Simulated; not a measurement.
Starting geometry of a relaxation: Formamidinium (intended: SMILES NC=[NH2+]), torsions set: N1-C2-N3-H7 = -60 deg, H4-N1-C2-N3 = -60 deg.

```xyz
8

N      1.0919     0.2333    -0.3299
C     -0.0580    -0.3716    -0.2337
N     -1.0489     0.0426     0.5042
H      1.1706     1.1856    -0.6682
H      1.9523    -0.2298    -0.0660
H     -0.2021    -1.2840    -0.8071
H     -0.9619     0.1482     1.5086
H     -1.9439     0.2758     0.0923
```
Charge +1, spin multiplicity 1.

Q: Where does a relaxation with PBE/def2-TZVP, restricted take it?

A: After 9 energy evaluations the energy has fallen by 210.9 kJ/mol and the intended bonds are there. The end point (C2v): minimum. The set torsions now read 0, 0°.

Final geometry:
```xyz
8

N      1.1414     0.1805    -0.2445
C     -0.0565    -0.3618    -0.2278
N     -1.0964     0.1078     0.4260
H      1.3745     1.0341     0.2609
H      1.8873    -0.2556    -0.7808
H     -0.1997    -1.2784    -0.8049
H     -1.0638     0.9549     0.9915
H     -1.9868    -0.3813     0.3798
```

Bonds are judged by distance (1.2 times the sum of covalent radii, 1.32 for bridging hydrogen, 1.5 where pieces are held stiffly; atoms across a flat four-ring of two O, N, S or halogen bridges, and doubly bridged s-block atoms, are not joined).
